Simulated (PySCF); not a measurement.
Start geometry of `COCC(=O)I` from GFN2-xTB (Å):
```
atom  x, y, z in Å
C1     1.572   -0.373    0.386
O2     0.361   -1.084    0.142
C3    -0.650   -0.382   -0.535
C4    -1.260    0.681    0.306
O5    -1.052    1.028    1.393
I6    -2.908    1.633   -0.817
H7     2.273   -1.059    0.796
H8     1.965    0.072   -0.557
H9     1.389    0.468    1.117
H10   -0.255    0.105   -1.433
H11   -1.397   -1.115   -0.814
```

**Question.** What comes out of this run: PBE0-D3(BJ)/def2-SVP geometry optimisation, gas phase, def2 core potentials past Kr (PySCF)?

**Answer.** 
```
atom  x, y, z in Å
C1     1.5649   -0.3601    0.3305
O2     0.3604   -1.0701    0.1964
C3    -0.6392   -0.4059   -0.4706
C4    -1.2768    0.7087    0.3406
O5    -0.9843    1.0788    1.4165
I6    -2.9300    1.6483   -0.8037
H7     2.2918   -1.0407    0.7926
H8     1.9540   -0.0392   -0.6543
H9     1.4515    0.5258    0.9777
H10   -0.3137    0.0493   -1.4299
H11   -1.4454   -1.1179   -0.7124
```

The energy falls by 13.5 kJ/mol over 6 energy and gradient evaluations, the largest force component goes from 0.0406 to 2.6e-04 Eh/bohr, and the atoms move by 0.040 Å rms after alignment. Among the bonds, C3–C4 and C1–H7 change most and about equally (+0.033 to +0.034 Å). Bonds longer at the end by more than 0.005 Å: 6 of 10; shorter: 4. Among the angles that change most is C3–C4–O5, from 132.2° to 128.0°. Rotational constants go from 6674, 775.9, 725.9 to 6587, 765.9, 717.3 MHz. The orientation of the end geometry is arbitrary; only internal coordinates are fixed.

The run used 121 basis functions and 49 SCF cycles in all.

No PBE0-D3(BJ)/def2-SVP frequencies stand behind this structure, so it isn't proved a minimum. The numbers are those of one conformer.

The PBE0-D3(BJ)/def2-SVP geometry optimisation behind this (11 atoms in its input) took 30 s (wall time) on one thread of AMD EPYC 9R14, with a peak memory of 0.53 GiB. The host was shared with other jobs, which can slow a run.
